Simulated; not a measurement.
Trend from Rf+ to Hs+: ionisation energy by Delta-SCF between NIST ground configurations, and size. All-electron calculation, scalar-relativistic Kohn-Sham, r2SCAN, spin-polarised, spherical densities, finite nucleus; open shells are filled with parallel spins first (spin-orbit coupling, left out, can overturn this in heavy ions); meta-GGA in the generalised Kohn-Sham scheme; Fermi nuclear charge, rms radius of each element as measured or else 0.836 A^(1/3) + 0.57 fm. Program: a radial shooting solver on a logarithmic mesh with Libxc functionals.

species,configuration,configuration of the ion,IE (eV),NIST (eV),kind,outermost,<r> outermost (bohr)
Rf+,[Rn] 5f14 6d1 7s2,[Rn] 5f14 7s2,13.788,14.35,theory,7s,3.08
Db+,[Rn] 5f14 6d2 7s2,[Rn] 5f14 6d2 7s1,15.619,14,theory,7s,2.97
Sg+,[Rn] 5f14 6d3 7s2,[Rn] 5f14 6d3 7s1,16.182,17.1,semi-emp.,7s,2.88
Bh+,[Rn] 5f14 6d4 7s2,[Rn] 5f14 6d4 7s1,16.706,17.5,semi-emp.,7s,2.80
Hs+,[Rn] 5f14 6d5 7s2,[Rn] 5f14 6d5 7s1,17.205,18.2,semi-emp.,7s,2.73

Reference values: NIST Atomic Spectra Database (exp. = measured, semi-emp. = semi-empirical, theory = theoretical value adopted there). Open shells are spherical and high-spin; term and fine-structure splittings are not resolved. Spin-orbit splitting is averaged out at the scalar-relativistic level.

Timing: 10 timed runs behind this took 0.29 to 0.32 s of wall time each (median 0.31 s), on one thread (processor not recorded).
